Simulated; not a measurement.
The neptunium ion Np71+, 22 electrons, occupied as [Ar] 3d4. All-electron calculation, non-relativistic Kohn-Sham, TPSS, spin-polarised, spherical densities, point nucleus; open shells are filled with parallel spins first (spin-orbit coupling, left out, can overturn this in heavy ions); meta-GGA in the generalised Kohn-Sham scheme; relativity is left out, which matters for an element this heavy. Program: a radial shooting solver on a logarithmic mesh with Libxc functionals.

Normalised radial functions P(r) = r R(r), r in bohr:

```
   r/bohr * 2p up, o 2p down (the largest magnitude, 4.11, reaches the edge; | marks zero, & curves that meet)
0.0006681 &
0.0008291 &
 0.001037 &
 0.001287 &
 0.001598 &
 0.001983 |&
 0.002481 |&
 0.003079 | &
 0.003821 |  &
 0.004743 |   &
 0.005934 |     &
 0.007364 |       &
  0.00914 |          &
  0.01134 |               &
  0.01419 |                     &
  0.01761 |                            &
  0.02186 |                                    &
  0.02713 |                                            &
  0.03394 |                                                  &
  0.04212 |                                                      &
  0.05228 |                                                     &
  0.06489 |                                               &
  0.08053 |                                    &
   0.1007 |                       &
    0.125 |            &
   0.1552 |     &
   0.1926 | &
    0.241 &
   0.2991 &
   0.3712 &
   0.4606 &
```

2p up: eigenvalue -22629 eV, 0 radial nodes, <r> = 0.0570 bohr, 90 % of the charge inside 0.0917 bohr. 2p down: eigenvalue -22607 eV, 0 radial nodes, <r> = 0.0569 bohr, 90 % of the charge inside 0.0915 bohr.

Timing: the run behind this took 0.1 s of wall time on one thread (processor not recorded).
